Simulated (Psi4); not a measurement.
The Psi4 input:
```
memory 2 GB

molecule mol {
1 1
S     0.105582   -0.001908    0.046136
H    -0.318222    0.997054   -0.765660
H    -0.350826   -0.980451   -0.772822
H    -1.020267    0.013923    0.800299
}

set {
  basis pcseg-2
  reference rhf
  freeze_core true
}

energy('mp2')
print_variables()
```

Q: What is the computed nuclear repulsion energy (Psi4 with MP2/pcseg-2)?

A: 19.5458 Eh

Q: Estimate the total energy that MP2/pcseg-2 returns for this input.

A: -399.1710 Eh
